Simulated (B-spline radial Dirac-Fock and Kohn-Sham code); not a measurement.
Photoelectron lines of Bh⁺ at 1380 eV

System: Bh⁺, configuration [Rn] 5f14 6d4 7s2 (predicted ground configuration).

The run's input, task.json:

```json
{"items": [{
  "Z": 107,
  "q": 1,
  "cfg": [[1, 0, 2], [2, 0, 2], [2, 1, 6], [3, 0, 2], [3, 1, 6], [3, 2, 10], [4, 0, 2], [4, 1, 6], [4, 2, 10], [4, 3, 14], [5, 0, 2], [5, 1, 6], [5, 2, 10], [5, 3, 14], [6, 0, 2], [6, 1, 6], [6, 2, 4], [7, 0, 2]],
  "A": 270,
  "rrms": 5.9733,
  "do": ["binding", "quiet", "photo"],
  "hv": [29.3, 36.5, 38.9, 54.7, 108.0, 116.0, 213.0, 433.0, 625.0, 875.0, 1050.0, 1380.0, 2090.0, 2350.0, 2720.0, 4080.0, 5880.0, 33400.0, 42100.0, 55900.0, 60900.0, 95900.0, 146000.0, 147000.0]
}]}
```

Run with: `python xray_run.py task.json out`

These are calculated numbers from a radial atomic solver; the model is a relativistic central-field model (Hartree-Slater potential of the initial state, Latter tail, multipole expansion of the photon field, Dirac-Fock thresholds). The asymmetry parameter β is from the dipole term alone. Kinetic energies are from the vacuum level. Open shells are spread statistically over j, without multiplet splitting.

The last column is dσ/dΩ = σ/(4π) · [1 − (β/2) P₂(cos θ)] at θ = 90° from the beam of unpolarised light.

| subshell | electrons | binding (eV) | kinetic (eV) | σ (kb) | β | dσ/dΩ (kb/sr) |
| --- | --- | --- | --- | --- | --- | --- |
| 4d5/2 | 6 | 1311.3 | 68.67 | 304 | -0.13 | 23.4 |
| 4f5/2 | 6 | 842.3 | 537.7 | 752 | 0.50 | 67.4 |
| 4f7/2 | 8 | 815.6 | 564.4 | ? | ? | ? |
| 5s | 2 | 648.5 | 731.5 | 13.2 | 0.61 | 1.21 |
| 5p1/2 | 2 | 548.0 | 832.0 | 8.32 | 0.26 | 0.706 |
| 5p3/2 | 4 | 396.2 | 983.8 | 53.4 | 0.73 | 5.03 |
| 5d3/2 | 4 | 248.6 | 1131.4 | 57.5 | 0.55 | 5.20 |
| 5d5/2 | 6 | 226.2 | 1153.8 | 89.5 | 1.06 | 9.02 |
| 5f5/2 | 6 | 54.37 | 1325.6 | 87.7 | 0.96 | 8.65 |
| 5f7/2 | 8 | 50.38 | 1329.6 | 111 | 1.00 | 11.1 |
| 6s | 2 | 118.8 | 1261.2 | 3.47 | 0.86 | 0.336 |
| 6p1/2 | 2 | 83.26 | 1296.7 | 2.08 | 0.64 | 0.192 |
| 6p3/2 | 4 | 54.39 | 1325.6 | 9.73 | 0.91 | 0.950 |
| 6d3/2 | 1.6 | 17.51 | 1362.5 | 2.32 | 0.70 | 0.217 |
| 6d5/2 | 2.4 | 15.98 | 1364.0 | 3.29 | 1.18 | 0.339 |
| 7s | 2 | 16.69 | 1363.3 | 0.464 | 0.90 | 0.0452 |

Task: What are σ and β for 4f7/2?

Result: σ = 972 kb, the largest of all subshells and 39 % of the total, and β = 0.56, which gives dσ/dΩ = 88.3 kb/sr.

Run: 9.0 s of CPU time on 1 thread of Intel(R) Xeon(R) 6975P-C (shared host), peak memory 0.55 GiB.
